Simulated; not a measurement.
Species: Zr IV. Configuration: [Kr] 4d1.

Method: Dirac Kohn-Sham, SOGGA, spin-unpolarised, spherical densities, finite nucleus; open shells fill j = l - 1/2 first; Fermi nuclear charge, rms radius 4.2694 fm; computed with a radial shooting solver on a logarithmic mesh with Libxc functionals.

Energy parts (eV):
part                       energy
total                  -97825.364
kinetic                101092.243
electron-nucleus      -235144.507
Hartree                 39247.431
exchange-correlation    -3020.531

Orbitals (lengths in bohr, moments of r in powers of bohr):
| orbital | occ. | eigenvalue (eV) | <r^4> | <r> | small-component weight |
|---|---|---|---|---|---|
| 1s1/2 | 2 | -17832.50 | 8.886e-06 | 0.03708 | 2.12e-02 |
| 2s1/2 | 2 | -2494.376 | 0.001675 | 0.1624 | 4.30e-03 |
| 2p1/2 | 2 | -2286.172 | 0.001122 | 0.1387 | 4.31e-03 |
| 2p3/2 | 4 | -2200.403 | 0.001243 | 0.1431 | 4.18e-03 |
| 3s1/2 | 2 | -431.6020 | 0.09074 | 0.4585 | 1.12e-03 |
| 3p1/2 | 2 | -354.0888 | 0.09624 | 0.4551 | 1.07e-03 |
| 3p3/2 | 4 | -340.4216 | 0.1051 | 0.4656 | 1.03e-03 |
| 3d3/2 | 4 | -203.6294 | 0.1195 | 0.4504 | 9.17e-04 |
| 3d5/2 | 6 | -201.1311 | 0.1230 | 0.4539 | 9.06e-04 |
| 4s1/2 | 2 | -81.3407 | 4.034 | 1.203 | 2.40e-04 |
| 4p1/2 | 2 | -60.2637 | 6.223 | 1.322 | 2.00e-04 |
| 4p3/2 | 4 | -58.4164 | 6.756 | 1.350 | 1.93e-04 |
| 4d3/2 | 1 | -28.1551 | 26.21 | 1.824 | 1.09e-04 |
| 4d5/2 | 0 | -27.9666 | 26.84 | 1.836 | 1.08e-04 |

The highest occupied level is 4d3/2 at -28.155 eV. The electron density at the nucleus is 7.461e+04 e/bohr^3.

Run on one thread of a shared host, so times are rough (AMD EPYC 7R43 64-Core Processor): 0.1 s of CPU time, 0.1 s wall, 14 iterations on 2189 mesh points.
